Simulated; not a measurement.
Results of a calculation; reference values are marked as such.
Species: Ra2+. Configuration: [Rn]. Level of theory: Dirac Kohn-Sham, BLYP, spin-unpolarised, spherical densities, finite nucleus; Fermi nuclear charge, rms radius 5.7211 fm (a radial shooting solver on a logarithmic mesh with Libxc functionals).

Radial electron density D(r) = 4 pi r^2 rho(r):

```
   r/bohr * D(r) (the largest magnitude, 167, reaches the edge; | marks zero)
 0.001072 |      *
 0.001259 |       *
 0.001477 |         *
 0.001733 |           *
 0.002018 |              *
 0.002368 |                 *
 0.002779 |                    *
 0.003261 |                        *
 0.003827 |                            *
 0.004491 |                               *
 0.005228 |                                   *
 0.006135 |                                      *
 0.007199 |                                         *
 0.008448 |                                           *
 0.009914 |                                           *
  0.01154 |                                          *
  0.01354 |                                         *
  0.01589 |                                       *
  0.01865 |                                      *
  0.02189 |                                      *
  0.02548 |                                         *
   0.0299 |                                             *
  0.03509 |                                                  *
  0.04118 |                                                      *
  0.04833 |                                                      *
  0.05626 |                                                   *
  0.06602 |                                              *
  0.07748 |                                           *
  0.09092 |                                             *
   0.1067 |                                                  *
   0.1252 |                                                    *
   0.1458 |                                                 *
   0.1711 |                                        *
   0.2007 |                                *
   0.2356 |                               *
   0.2764 |                                   *
   0.3218 |                                    *
   0.3777 |                                *
   0.4432 |                       *
   0.5201 |               *
   0.6103 |           *
   0.7105 |          *
   0.8338 |         *
   0.9785 |      *
    1.148 |    *
    1.347 |   *
    1.569 |  *
    1.841 | *
     2.16 |*
    2.535 |*
    2.975 *
    3.491 *
    4.064 *
    4.769 *
    5.597 *
    6.568 *
```

D(r) has 4 maxima, at r = 0.00960, 0.0450, 0.125, 0.314 bohr, and minima at 0.0193, 0.0794, 0.225 bohr, inside which lie 2.05, 10.96, 30.20 electrons.

Timing: the run behind this took 0.24 s (wall time) on one thread (processor not recorded).
